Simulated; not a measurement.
Polarisabilities and homonuclear dispersion coefficients (atomic units). Calculated with a radial shooting solver on a logarithmic mesh with Libxc functionals: scalar-relativistic Kohn-Sham, LB94 model potential, spin-polarised, spherical densities, finite nucleus; open shells are filled with parallel spins first (spin-orbit coupling, left out, can overturn this in heavy ions); Fermi nuclear charge, rms radius of each element as measured or else 0.836 A^(1/3) + 0.57 fm. Response by self-consistent Sternheimer equations with the Hartree and adiabatic LDA kernel, the relativistic mass of each level held fixed and spin-orbit coupling left out. For heavy and open-shell atoms this level of theory can miss by tens of per cent. "Uncoupled" leaves out the induced potential. Quadrupole and octupole values are given only where no p, d or f shell is open.

species     configuration  alpha1 (bohr^3)  alpha1, uncoupled  alpha2 (bohr^5)  alpha3 (bohr^7)     C6      C8  recommended alpha1
Cm       [Rn] 5f7 6d1 7s2            93.92              174.2                -                -   1320       -          144 +/- 25
Tl3+       [Xe] 4f14 5d10            5.243              8.557            20.37            73.93  30.82   438.4                   -
Pt+         [Xe] 4f14 5d9            14.05              24.24                -                -  104.2       -                   -
Fr               [Rn] 7s1            190.0              237.7             5777           139200   2651  368000       317.8 +/- 2.4
Si           [Ne] 3s2 3p2            39.95              58.95                -                -  321.9       -        37.3 +/- 0.7
S            [Ne] 3s2 3p4            19.94              30.26                -                -  136.4       -        19.4 +/- 0.1
Ar+          [Ne] 3s2 3p5            7.074              11.10                -                -  32.07       -                   -
Ar3+         [Ne] 3s2 3p3            3.615              5.929                -                -  9.904       -                   -

Recommended values: Schwerdtfeger and Nagle, table of static dipole polarisabilities (2023 update), measured or computed.

Run times: 8 timed runs behind this needed 0.78 to 4.7 s of wall time each (median 2.1 s), on one thread (processor not recorded).
